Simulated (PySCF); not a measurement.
Isomers of C6H16N2Si, mass 144.108 u with the commonest isotopes. Computed with PySCF, PBE0-D3(BJ)/def2-SVP geometry optimisation, gas phase. One conformer each, none proved a minimum here; rigid rotors.

Question: Order these by dipole moment, largest first.
A. `[CH3:1][NH:2][SiH2:3][N:4]1[CH2:5][CH2:6][CH2:7][C@H:8]1[CH3:9]` with C1–N2–Si3–N4 -142°, N2–Si3–N4–C5 40°, Si3–N4–C5–C6 -143°, N4–C5–C6–C7 -39°, C5–C6–C7–C8 34°, C6–C7–C8–C9 -139°
B. `[CH3:1][N:2]([CH3:3])[SiH2:4][N:5]1[CH2:6][CH2:7][CH2:8][CH2:9]1` with C1–N2–Si4–N5 144°, N2–Si4–N5–C6 -61°, Si4–N5–C6–C7 -125°, N5–C6–C7–C8 -21°, C6–C7–C8–C9 -2°, C7–C8–C9–N5 25°
C. `[CH2:1]=[CH:2][CH2:3][N:4]([CH3:5])[SiH2:6][N:7]([CH3:8])[CH3:9]` with C1–C2–C3–N4 122°, C2–C3–N4–C5 -67°, C3–N4–Si6–N7 -53°, N4–Si6–N7–C8 138°

Answer: A (1.40 D), B (0.82 D), C (0.66 D).

Question: Order these by out-of-plane moment Σ m c² = (Ia + Ib − Ic)/2, smallest first.
A. `[CH3:1][N:2]([CH3:3])[SiH2:4][N:5]1[CH2:6][CH2:7][CH2:8][CH2:9]1` with C1–N2–Si4–N5 144°, N2–Si4–N5–C6 -61°, Si4–N5–C6–C7 -125°, N5–C6–C7–C8 -21°, C6–C7–C8–C9 -2°, C7–C8–C9–N5 25°
B. `[CH2:1]=[CH:2][CH2:3][N:4]([CH3:5])[SiH2:6][N:7]([CH3:8])[CH3:9]` with C1–C2–C3–N4 122°, C2–C3–N4–C5 -67°, C3–N4–Si6–N7 -53°, N4–Si6–N7–C8 138°
C. `[CH3:1][NH:2][SiH2:3][N:4]1[CH2:5][CH2:6][CH2:7][C@H:8]1[CH3:9]` with C1–N2–Si3–N4 -142°, N2–Si3–N4–C5 40°, Si3–N4–C5–C6 -143°, N4–C5–C6–C7 -39°, C5–C6–C7–C8 34°, C6–C7–C8–C9 -139°

Answer: C (31.27 u·Å²), B (62.42 u·Å²), A (76.89 u·Å²).

Question: Order these by rotational constant A, smallest first.
A. `[CH3:1][N:2]([CH3:3])[SiH2:4][N:5]1[CH2:6][CH2:7][CH2:8][CH2:9]1` with C1–N2–Si4–N5 144°, N2–Si4–N5–C6 -61°, Si4–N5–C6–C7 -125°, N5–C6–C7–C8 -21°, C6–C7–C8–C9 -2°, C7–C8–C9–N5 25°
B. `[CH3:1][NH:2][SiH2:3][N:4]1[CH2:5][CH2:6][CH2:7][C@H:8]1[CH3:9]` with C1–N2–Si3–N4 -142°, N2–Si3–N4–C5 40°, Si3–N4–C5–C6 -143°, N4–C5–C6–C7 -39°, C5–C6–C7–C8 34°, C6–C7–C8–C9 -139°
C. `[CH2:1]=[CH:2][CH2:3][N:4]([CH3:5])[SiH2:6][N:7]([CH3:8])[CH3:9]` with C1–C2–C3–N4 122°, C2–C3–N4–C5 -67°, C3–N4–Si6–N7 -53°, N4–Si6–N7–C8 138°

Answer: C (2004 MHz), B (2492 MHz), A (3009 MHz).

```json
{"SMILES": "CN(C)[SiH2]N1CCCC1", "point group": "C1", "Ia (u·Å²)": "167.98", "Ib (u·Å²)": "705.92", "Ic (u·Å²)": "720.12", "κ": "-0.99", "μa (D)": "0.34", "μb (D)": "0.67", "μc (D)": "0.33"}
{"SMILES": "C=CCN(C)[SiH2]N(C)C", "point group": "C1", "Ia (u·Å²)": "252.24", "Ib (u·Å²)": "624.43", "Ic (u·Å²)": "751.83", "κ": "-0.79", "μa (D)": "0.12", "μb (D)": "0.62", "μc (D)": "0.16"}
{"SMILES": "CN[SiH2]N1CCC[C@H]1C", "point group": "C1", "Ia (u·Å²)": "202.77", "Ib (u·Å²)": "627.91", "Ic (u·Å²)": "768.14", "κ": "-0.84", "μa (D)": "0.15", "μb (D)": "1.24", "μc (D)": "0.63"}
```

Time and hardware: 3 timed runs behind this (PBE0-D3(BJ)/def2-SVP geometry optimisation; inputs of 25 atoms) took 4.9 to 6 min of wall time each, on one thread of Arm Neoverse V1. The hosts were shared with other jobs.
